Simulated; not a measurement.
Reactions of CH$_{5}$FOSeSi (`FCO[SiH2][SeH]`).

Gas-phase electronic energies from the program, PBE0-D4/def2-TZVP geometries. CBS: MP2 limit from def2 TZ/QZ plus the TZ coupled-cluster correction, frozen cores. This one scheme is used for every species. DFT in def2-TZVPP. B3LYP here is the variant with VWN-RPA as its local correlation; programs differ in this. def2 core potentials past Kr. For Ga, Ge, Se, Sn, Te outer-core shells are correlated without core-valence functions, which leaves a few kJ/mol of doubt a bond. Scalar relativity is left out up to krypton. One conformer a species, not always the lowest.

| reaction | B3LYP-D4 (kJ/mol) | r2SCAN-D4 (kJ/mol) | PBE0-D4 (kJ/mol) | CCSD(T)/CBS(def2) (kJ/mol) |
| --- | --- | --- | --- | --- |
| `FCO[SiH2][SeH]` + `ClBC1CO1` → `FCO[SiH2]BCl` + `[SeH]C1CO1` | 150 | 155 | 152 | 154 |
| `FCO[SiH2][SeH]` + `[OH][GeH]([Cl])[Cl]` → `[Cl][GeH]([Cl])[SeH]` + `O[SiH2]OCF` | -59 | -53 | -53 | -55 |
| `FCO[SiH2][SeH]` + `CC[TeH]` → `FCO[SiH3]` + `CC([SeH])[TeH]` | 116 | 123 | 122 | 115 |
| `FCO[SiH2][SeH]` + `[Cl][GeH]([Cl])[Cl]` → `[Cl][Ge]([Cl])([Cl])[SeH]` + `FCO[SiH3]` | 9 | 16 | 15 | 16 |
| `FCO[SiH2][SeH]` + `[OH][AlH2]` → `[OH][AlH][SiH2][SeH]` + `OCF` | 85 | 80 | 66 | 84 |
| `FCO[SiH2][SeH]` + `[SH][SnH2][Cl]` → `FC[S][SnH2][Cl]` + `O[SiH2][SeH]` | 0 | -2 | -2 | -4 |
| `FCO[SiH2][SeH]` + `[F][GaH][SH]` → `[F][Ga]([SH])[SeH]` + `FCO[SiH3]` | -28 | -25 | -24 | -27 |
| `FCO[SiH2][SeH]` + `FC1C=N1` → `FC1([SeH])C=N1` + `FCO[SiH3]` | 121 | 125 | 127 | 126 |
| `FCO[SiH2][SeH]` + HCl → `Cl[SiH2][SeH]` + `OCF` | 4 | 0 | -5 | 2 |
| `FCO[SiH2][SeH]` + `BC[SiH3]` → `[SiH3]C[SiH2][SeH]` + `BOCF` | -30 | -27 | -33 | -31 |

Largest T1 diagnostic: 0.014, for `[F][GaH][SH]`.

Wall-clock times of runs on species here (2 to 12 atoms): PBE0-D4/def2-TZVPP single point (27 runs), 0.2 to 8.5 s each on 2 to 4 threads; CCSD(T)/def2-TZVPP single point (27 runs), 0.25 s to 8 min each on 2 to 4 threads, plus one NVIDIA H100 GPU for one of the runs. They ran on various AMD EPYC, Arm Neoverse and Intel Xeon processors (where recorded). Some hosts and some GPUs were shared, and the program was a development build.
